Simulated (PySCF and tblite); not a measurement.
Values are calculated unless marked as measured or tabulated.
C₅H₄O₂, numbered as in [O:1]=[CH:2][c:3]1[cH:4][cH:5][cH:6][o:7]1.

Search: ETKDG and KDG, MMFF94s, GFN2-xTB, 90 starts; geometries at PBE0-D3(BJ)/def2-SVP. Weights use PBE0-D3(BJ)/def2-TZVP (IEF-PCM, chloroform) energies plus GFN2-xTB zero-point and thermal terms (modes under about 100 cm⁻¹ blended into free rotors). Symmetry numbers and mirror images are counted. Conformers within 3 kcal/mol (GFN2-xTB free energy) were kept, 8 at most. GIAO shieldings: PBE0/pcSseg-1 (IEF-PCM, chloroform). Shifts are against TMS (¹H), TMS (¹³C) at the same level. Programs: PySCF with density fitting and tblite.

Task: What shifts does this protocol give at 298.15 K under fast conformational exchange?

Result: ¹H: 9.58 (H2, 1H), 7.83 (H6, 1H), 7.56 (H4, 1H), 6.95 (H5, 1H) ppm. ¹³C: 182.8 (C2), 157.4 (C3), 154.8 (C6), 129.0 (C4), 119.3 (C5) ppm.

Task: How do the conformers differ?

Result: Torsions listed: O1–C2–C3–O7.
```
conformer  shape  weight %
        1     0°      62.0
        2   180°      38.0
```

| signal | 1 | 2 | average |
| --- | --- | --- | --- |
| H2 | 9.50 | 9.71 | 9.58 |
| H4 | 7.45 | 7.73 | 7.56 |
| H5 | 6.92 | 6.99 | 6.95 |
| H6 | 7.85 | 7.79 | 7.83 |
| C2 | 181.7 | 184.6 | 182.8 |
| C3 | 156.8 | 158.3 | 157.4 |
| C4 | 132.1 | 123.9 | 129.0 |
| C5 | 119.1 | 119.7 | 119.3 |
| C6 | 154.8 | 154.8 | 154.8 |

Task: Which signal moves most, for its nucleus, between 220 and 380 K through the change of populations alone?

Result: C4: 129.3 ppm at 220 K, 129.1 ppm at 260 K, 129.0 ppm at 298.15 K, 128.9 ppm at 340 K, 128.8 ppm at 380 K. Exchange is taken as fast throughout; ring flips and hindered rotations can be slow on the NMR time scale at the lower temperatures.

Shifts are unscaled: against experiment ¹³C can be off by 15 ppm or more and ¹H by 0.8 ppm.

The run behind this (11 atoms in its input) needed 68 s of wall time on one thread of Intel Xeon 6975P-C. The host was shared with other jobs.
